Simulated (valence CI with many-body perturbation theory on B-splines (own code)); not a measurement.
# Forbidden lines of Rf²¹⁺

Calculated by relativistic CI+MBPT: five valence electrons over a frozen Dirac-Fock core [Xe] 4f14 5d10, a basis of 7 s, 7 p, 7 d, 7 f, 4 g, 2 h functions for each j, with the one-electron correlation potential Σ1, the two-electron term Σ2, the three-electron term Σ3, Breit, model QED; selected CI, second order for the rest, scaled by the run's own slope (own B-spline code, finite nucleus).

No measured spectrum was set against this ion. As an estimate, terms of the open shell hold to a few per cent of their energy, and close levels can change places. Among the levels kept, up to 1100 cm⁻¹ of a level comes from second order outside the variational space, and about a tenth of that is noise between levels of different J, which matters for small intervals. The start configuration was taken from a lighter ion of the sequence.

Lines 1 to 50 of 120 in falling wavelength, among levels below 277000 cm⁻¹, chosen from the decays that carry over 1 % of a level's rate. Wavelengths and rates use the calculated energies, so an error of 2000 cm⁻¹ moves a line at 8773 Å by 18 % and its rate by three times that or more. Electric multipoles are in the length gauge, E1 and E2 with the static RPA response of the core. S is in atomic units (e²a₀⁴ for E2 and M2, e²a₀⁶ for E3), for M1 in squared Bohr magnetons. Weak lines are less certain than strong ones. Lines between different terms over intervals too small for the method are left out, as are lines whose strength nearly cancels. Where a level lies close to another of its J and parity, the split of strength between their lines is uncertain.

Levels are named by their leading jj configuration (3d3/2^4 stands for four electrons in 3d with j = 3/2), which in mixed levels can hold well under half, so a name can repeat and another be missing. Letters in brackets count levels of one name in rising energy.

| λ vac (Å) | Upper | Lower | Type | A (s⁻¹) | S (a.u.) |
| --- | --- | --- | --- | --- | --- |
| 12000 | (5f5/2^2 5f7/2 6s^2) J=7/2 [a] | (5f5/2^2 5f7/2 6s^2) J=9/2 [a] | M1 | 7.97e+00 | 4.08e+00 |
| 8773 | (5f5/2^2 5f7/2 6s^2) J=15/2 | (5f5/2^2 5f7/2 6s^2) J=13/2 | M1 | 2.08e+01 | 8.32e+00 |
| 8740 | (5f5/2 5f7/2^2 6s^2) J=1/2 | (5f5/2 5f7/2^2 6s^2) J=3/2 [a] | M1 | 1.26e+01 | 6.22e-01 |
| 8558 | (5f5/2 5f7/2^2 6s^2) J=15/2 | (5f5/2 5f7/2^2 6s^2) J=13/2 [a] | M1 | 1.11e+01 | 4.14e+00 |
| 8155 | (5f5/2^2 5f7/2 6s^2) J=9/2 [b] | (5f5/2^2 5f7/2 6s^2) J=7/2 [b] | M1 | 3.40e+01 | 6.84e+00 |
| 7881 | (5f5/2^2 5f7/2 6s^2) J=9/2 [a] | (5f5/2^2 5f7/2 6s^2) J=11/2 [a] | M1 | 1.42e+01 | 2.59e+00 |
| 7514 | (5f5/2^3 6s^2) J=5/2 | (5f5/2^3 6s^2) J=3/2 | M1 | 5.08e+00 | 4.79e-01 |
| 6425 | (5f5/2^2 5f7/2 6s^2) J=3/2 [a] | (5f5/2^3 6s^2) J=5/2 | M1 | 9.62e+00 | 3.79e-01 |
| 6356 | (5f5/2^2 5f7/2 6s^2) J=5/2 [a] | (5f5/2^3 6s^2) J=5/2 | M1 | 2.09e+01 | 1.19e+00 |
| 6040 | (5f5/2 5f7/2^2 6s^2) J=13/2 [b] | (5f5/2 5f7/2^2 6s^2) J=11/2 [a] | M1 | 8.06e+00 | 9.22e-01 |
| 5805 | (5f5/2 5f7/2^2 6s^2) J=11/2 [b] | (5f5/2 5f7/2^2 6s^2) J=9/2 [a] | M1 | 5.13e+01 | 4.46e+00 |
| 5787 | (5f5/2^2 5f7/2 6s^2) J=13/2 | (5f5/2^2 5f7/2 6s^2) J=11/2 [a] | M1 | 1.34e+02 | 1.34e+01 |
| 5684 | (5f5/2^2 5f7/2 6s^2) J=3/2 [b] | (5f5/2^2 5f7/2 6s^2) J=5/2 [a] | M1 | 1.47e+01 | 4.01e-01 |
| 5630 | (5f5/2^2 5f7/2 6s^2) J=3/2 [b] | (5f5/2^2 5f7/2 6s^2) J=3/2 [a] | M1 | 5.59e+01 | 1.48e+00 |
| 5604 | (5f5/2^2 5f7/2 6s^2) J=1/2 | (5f5/2^2 5f7/2 6s^2) J=3/2 [a] | M1 | 3.04e+01 | 3.97e-01 |
| 5597 | (5f5/2^2 5f7/2 6s^2) J=7/2 [a] | (5f5/2^3 6s^2) J=5/2 | M1 | 2.54e+00 | 1.32e-01 |
| 5585 | (5f5/2^2 5f7/2 6s^2) J=5/2 [b] | (5f5/2^2 5f7/2 6s^2) J=5/2 [a] | M1 | 1.28e+01 | 4.94e-01 |
| 5537 | (5f5/2 5f7/2^2 6s^2) J=7/2 [d] | (5f5/2 5f7/2^2 6s^2) J=5/2 [b] | M1 | 5.03e+01 | 2.54e+00 |
| 5126 | (5f5/2^2 5f7/2 6s^2) J=11/2 [b] | (5f5/2^2 5f7/2 6s^2) J=13/2 | M1 | 1.33e+01 | 8.00e-01 |
| 5058 | (5f5/2 5f7/2^2 6s^2) J=11/2 [a] | (5f5/2^2 5f7/2 6s^2) J=11/2 [b] | M1 | 2.41e+01 | 1.39e+00 |
| 5034 | (5f5/2^2 5f7/2 6s^2) J=9/2 [b] | (5f5/2^2 5f7/2 6s^2) J=7/2 [a] | M1 | 3.06e+00 | 1.45e-01 |
| 4834 | (5f5/2 5f7/2^2 6s^2) J=3/2 [a] | (5f5/2^2 5f7/2 6s^2) J=5/2 [b] | M1 | 5.78e+01 | 9.67e-01 |
| 4486 | (5f5/2 5f7/2^2 6s^2) J=17/2 | (5f5/2 5f7/2^2 6s^2) J=15/2 | M1 | 7.11e+01 | 4.29e+00 |
| 4270 | (5f5/2 5f7/2^2 6s^2) J=9/2 [a] | (5f5/2^2 5f7/2 6s^2) J=7/2 [b] | M1 | 5.49e+01 | 1.58e+00 |
| 4150 | (5f5/2^2 5f7/2 6s^2) J=11/2 [b] | (5f5/2^2 5f7/2 6s^2) J=9/2 [a] | M1 | 4.71e+01 | 1.50e+00 |
| 3962 | (5f5/2 5f7/2^2 6s^2) J=13/2 [a] | (5f5/2^2 5f7/2 6s^2) J=13/2 | M1 | 1.28e+02 | 4.13e+00 |
| 3927 | (5f5/2^2 5f7/2 6s^2) J=7/2 [b] | (5f5/2^3 6s^2) J=5/2 | M1 | 4.93e+02 | 8.85e+00 |
| 3918 | (5f5/2 5f7/2^2 6s^2) J=15/2 | (5f5/2^2 5f7/2 6s^2) J=15/2 | M1 | 2.73e+02 | 9.73e+00 |
| 3906 | (5f5/2 5f7/2^2 6s^2) J=7/2 [a] | (5f5/2^2 5f7/2 6s^2) J=7/2 [b] | M1 | 4.49e+01 | 7.94e-01 |
| 3839 | (5f5/2 5f7/2^2 6s^2) J=9/2 [b] | (5f5/2^2 5f7/2 6s^2) J=9/2 [b] | M1 | 2.24e+02 | 4.70e+00 |
| 3743 | (5f5/2 5f7/2^2 6s^2) J=7/2 [b] | (5f5/2^2 5f7/2 6s^2) J=9/2 [b] | M1 | 1.98e+01 | 3.07e-01 |
| 3732 | (5f5/2 5f7/2^2 6s^2) J=7/2 [c] | (5f5/2 5f7/2^2 6s^2) J=7/2 [b] | M1 | 7.99e+01 | 1.23e+00 |
| 3641 | (5f5/2 5f7/2^2 6s^2) J=7/2 [c] | (5f5/2 5f7/2^2 6s^2) J=9/2 [b] | M1 | 4.29e+01 | 6.14e-01 |
| 3613 | (5f5/2 5f7/2^2 6s^2) J=5/2 [a] | (5f5/2^2 5f7/2 6s^2) J=3/2 [b] | M1 | 9.32e+01 | 9.78e-01 |
| 3546 | (5f5/2^2 5f7/2 6s^2) J=9/2 [b] | (5f5/2^2 5f7/2 6s^2) J=9/2 [a] | M1 | 1.02e+02 | 1.69e+00 |
| 3523 | (5f5/2 5f7/2^2 6s^2) J=11/2 [b] | (5f5/2^2 5f7/2 6s^2) J=9/2 [b] | M1 | 9.59e+01 | 1.87e+00 |
| 3463 | (5f5/2^2 5f7/2 6s^2) J=3/2 [a] | (5f5/2^3 6s^2) J=3/2 | M1 | 3.91e+02 | 2.41e+00 |
| 3443 | (5f5/2^2 5f7/2 6s^2) J=5/2 [a] | (5f5/2^3 6s^2) J=3/2 | M1 | 4.38e+02 | 3.97e+00 |
| 3298 | (5f5/2^2 5f7/2 6s^2) J=11/2 [a] | (5f5/2^3 6s^2) J=9/2 | M1 | 9.12e+02 | 1.46e+01 |
| 3268 | (5f5/2 5f7/2^2 6s^2) J=13/2 [b] | (5f5/2 5f7/2^2 6s^2) J=13/2 [a] | M1 | 4.87e+01 | 8.82e-01 |
| 3250 | (5f5/2 5f7/2^2 6s^2) J=7/2 [d] | (5f5/2 5f7/2^2 6s^2) J=7/2 [b] | M1 | 1.30e+02 | 1.32e+00 |
| 3245 | (5f5/2 5f7/2^2 6s^2) J=7/2 [b] | (5f5/2^2 5f7/2 6s^2) J=5/2 [b] | M1 | 3.21e+02 | 3.26e+00 |
| 3224 | (5f5/2 5f7/2^2 6s^2) J=9/2 [a] | (5f5/2^2 5f7/2 6s^2) J=7/2 [a] | M1 | 3.12e+02 | 3.87e+00 |
| 3141 | (5f7/2^3 6s^2) J=9/2 | (5f5/2 5f7/2^2 6s^2) J=11/2 [a] | M1 | 7.66e+01 | 8.80e-01 |
| 3090 | (5f5/2 5f7/2^2 6s^2) J=1/2 | (5f5/2^2 5f7/2 6s^2) J=1/2 | M1 | 7.45e+01 | 1.63e-01 |
| 3082 | (5f5/2 5f7/2^2 6s^2) J=1/2 | (5f5/2^2 5f7/2 6s^2) J=3/2 [b] | M1 | 5.46e+02 | 1.19e+00 |
| 3078 | (5f5/2 5f7/2^2 6s^2) J=11/2 [b] | (5f5/2^2 5f7/2 6s^2) J=11/2 [b] | M1 | 4.18e+02 | 5.43e+00 |
| 3012 | (5f5/2 5f7/2^2 6s^2) J=7/2 [a] | (5f5/2^2 5f7/2 6s^2) J=7/2 [a] | M1 | 2.74e+02 | 2.22e+00 |
| 3001 | (5f5/2^2 5f7/2 6s^2) J=3/2 [b] | (5f5/2^3 6s^2) J=5/2 | M1 | 1.85e+02 | 7.40e-01 |
| 2987 | (5f5/2^3 6s^2) J=5/2 | (5f5/2^3 6s^2) J=9/2 | E2 | 2.60e-01 | 3.31e-01 |

Cost: the run behind this took 29 min (wall time) on one thread of Intel Xeon at 2.3 GHz. The host was shared with other jobs.
